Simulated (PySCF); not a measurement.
Heavy-atom effects in MoCp(NO)2(CN) (SMILES N#[C][Mo-]1234(<-[N]#[O+])(<-[N]#[O+])<-[cH]5[cH]->1[cH]->2[cH-]->3[cH]->45)

Geometry:
```
atom   x (Å)   y (Å)   z (Å)
 Mo1   0.079   0.219  -0.727
  C2   0.814  -1.031   1.150
  C3  -0.591  -1.209   1.070
  C4  -1.216   0.051   1.255
  C5  -0.188   1.021   1.457
  C6   1.064   0.353   1.393
  H7   1.564  -1.814   1.050
  H8  -1.101  -2.148   0.859
  H9  -2.289   0.240   1.248
 H10  -0.338   2.084   1.640
 H11   2.043   0.814   1.517
 N12   1.587   0.367  -1.723
 O13   2.602   0.494  -2.261
 N14  -0.726   1.588  -1.603
 O15  -1.235   2.518  -2.061
 C16  -0.797  -1.326  -1.825
 N17  -1.301  -2.219  -2.379
```

Calculated values (PySCF 2.14.0): GIAO shieldings, PBE0/pcSseg-1 (x2c-TZVPall-2c with s functions decontracted on Mo), isolated molecule, Gaussian nuclear model, PBE0-D3(BJ)/def2-SVP geometry.

Equivalent atoms are averaged.

Isotropic shieldings, SFX2C-1e:
```
           atoms  σ (ppm)
             Mo1      858
         O13/O15   -428.0
         N12/N14   -319.8
             N17   -142.9
  C2/C3/C4/C5/C6     79.7
             C16     43.1
H7/H8/H9/H10/H11    25.33
```

Task: Give the shieldings of the two-component calculation and the changes.

Result: 
```json
{"atoms": "Mo1", "place against the nearest atom past Zn": "itself", "spin change": "+437", "σ, full (ppm)": "1295"}
{"atoms": "O13/O15", "place against the nearest atom past Zn": "2 bonds away", "spin change": "+5.8", "σ, full (ppm)": "-422.2"}
{"atoms": "N12/N14", "place against the nearest atom past Zn": "bonded", "spin change": "+7.5", "σ, full (ppm)": "-312.2"}
{"atoms": "N17", "place against the nearest atom past Zn": "2 bonds away", "spin change": "+0.6", "σ, full (ppm)": "-142.3"}
{"atoms": "C2/C3/C4/C5/C6", "place against the nearest atom past Zn": "bonded", "spin change": "+0.6", "σ, full (ppm)": "80.2"}
{"atoms": "C16", "place against the nearest atom past Zn": "bonded", "spin change": "+3.9", "σ, full (ppm)": "47.0"}
{"atoms": "H7/H8/H9/H10/H11", "place against the nearest atom past Zn": "2 bonds away", "spin change": "-0.07", "σ, full (ppm)": "25.26"}
```

Spin change: spin–orbit X2C less spin-free X2C; at a heavy nucleus it also holds the spin-dependent field terms, which shield all compounds of the element alike (a few ppm at F already). Among H and C the largest spin change is at C16 (bonded): shielded by 3.9 ppm, so its chemical shift falls against a spin-free estimate.

Task: How much does spin–orbit coupling lower the total energy, and what happens to the HOMO–LUMO gap?

Result: With screened-nuclear spin–orbit coupling the energy falls by 7.2 eV, nearly all of it in the cores of the heavy atoms; the gap stays at 3.63 eV.

Run times: of two timed runs behind this (inputs of 17 atoms), the shorter needed 3.5 min of wall time and the longer 14 min, on one thread of Arm Neoverse V2. The hosts were shared, so the times are rough.
